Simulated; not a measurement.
`[F][AlH][SH]` + `CC(C)BN` → `C[CH](C)[AlH][SH]` + `NBF`  (redistribution)

Program: an electronic-structure code. Geometries: PBE0-D4/def2-TZVP. ΔE: electronic, gas phase. CCSD(T)/CBS is the MP2 limit (def2-TZVPP, def2-QZVPP) plus CCSD(T) − MP2 in def2-TZVPP, frozen cores. This one scheme is used for every species. DFT in def2-TZVPP. Each species was taken in one conformer, which may not be the lowest.

```
         level  ΔE (kJ/mol)
   LDA (SPW92)         50.3
  CAM-B3LYP-D4         59.7
       r2SCAN0         59.1
MP2/def2-TZVPP         64.8
```

(1) What does CCSD(T)/CBS give? (An estimate is asked.)

(2) What do rigid-rotor, harmonic-oscillator terms from PBE0-D4/def2-TZVP frequencies (298.15 K, 1 bar) make of the CCSD(T)/CBS value? (Best estimate.)

Largest T1 diagnostic among the species: 0.012.

Answers

(1) The calculation gave: +65.2 kJ/mol. The listed levels differ from it by -14.9, -5.5, -6.1, -0.4 kJ/mol.

(2) The calculation gave: ΔZPE = -2.6 kJ/mol, ΔH = +63.6 kJ/mol, ΔS = 4 J/(mol·K), ΔG = +62.4 kJ/mol. Modes under 50 cm⁻¹ make the entropy rough.

At CCSD(T), def2-SVP lies −12.7 kJ/mol from the extrapolated value and def2-TZVPP −3.0 kJ/mol. Leaving LDA and LC-ωPBE aside and taking each functional with its dispersion term where it has one, the values, not all of them listed here, spread over 9.2 kJ/mol, from PBE-D4 to B2PLYP. LDA lies −4.7 kJ/mol from PBE without D4.

CCSD(T)/CBS has its own doubt, a few kJ/mol and more with outer-core shells, so smaller differences from it don't rank the levels.

Wall times of runs on species here (5 to 15 atoms): PBE-D4/def2-TZVPP single point (4 runs), 0.45 to 4 s each on 2 to 4 threads; B3LYP-D4/def2-TZVPP single point (4 runs), 0.6 to 8 s each on 2 to 4 threads; MP2/def2-QZVPP single point (2 runs), 37 to 40 s each on 4 threads; CCSD(T)/def2-TZVPP single point (4 runs), 3.1 s to 15 min each on 2 to 4 threads. The processor was Arm Neoverse V1 (where recorded). Some hosts were shared with other jobs. The program was a development build.
